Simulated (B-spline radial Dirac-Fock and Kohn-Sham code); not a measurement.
# The free nobelium atom: differential elastic cross section for electrons at 3.45 keV

Model: relativistic (Dirac) partial waves in the static field of the Dirac-Fock atom with Furness-McCarthy exchange, without polarisation or absorption potentials. Program: a radial finite-basis atomic code.

Input of the calculation (task.json; shells as n, l, electrons):

```json
{"items": [{
  "Z": 102,
  "q": 0,
  "cfg": [[1, 0, 2], [2, 0, 2], [2, 1, 6], [3, 0, 2], [3, 1, 6], [3, 2, 10], [4, 0, 2], [4, 1, 6], [4, 2, 10], [4, 3, 14], [5, 0, 2], [5, 1, 6], [5, 2, 10], [5, 3, 14], [6, 0, 2], [6, 1, 6], [7, 0, 2]],
  "A": 259,
  "rrms": 5.8989,
  "do": "elastic",
  "energies": [[3450.0, 0]],
  "theta": [5, 10, 15, 20, 25, 30, 35, 40, 45, 50, 55, 60, 65, 70, 75, 80, 85, 90, 95, 100, 105, 110, 115, 120, 125, 130, 135, 140, 145, 150, 155, 160, 165, 170, 175]
}]}
```

Launch: `python xray2_run.py task.json out`

```tsv
θ (°)	dσ/dΩ (a₀²/sr)	Sherman function
5	50.3	0.000
10	8.65	0.001
15	2.66	0.008
20	1.26	0.011
25	0.710	-0.001
30	0.437	-0.028
35	0.288	-0.055
40	0.206	-0.057
45	0.158	-0.021
50	0.127	0.045
55	0.102	0.118
60	0.0805	0.173
65	0.0617	0.187
70	0.0462	0.133
75	0.0350	-0.013
80	0.0293	-0.219
85	0.0293	-0.352
90	0.0340	-0.332
95	0.0417	-0.227
100	0.0495	-0.109
105	0.0546	-0.003
110	0.0544	0.093
115	0.0479	0.187
120	0.0361	0.298
125	0.0216	0.459
130	0.00924	0.709
135	0.00433	0.263
140	0.0120	-0.451
145	0.0358	-0.336
150	0.0763	-0.230
155	0.131	-0.160
160	0.194	-0.112
165	0.256	-0.077
170	0.310	-0.048
175	0.346	-0.023
```

The total elastic cross section is 6.50 a₀², the first transport cross section 0.858 a₀² and the second, weighted with (3/2) sin²θ, 0.924 a₀². The mean deflection is ⟨1 − cos θ⟩ = 0.132, and 5.5 % of the collisions scatter beyond 90°.

On this grid of angles the cross section has minima near 85°, 135°.

Phase shifts modulo π (rad) for κ = −1 to −5: 0.911, -1.318, 0.018, 1.561, 0.288.
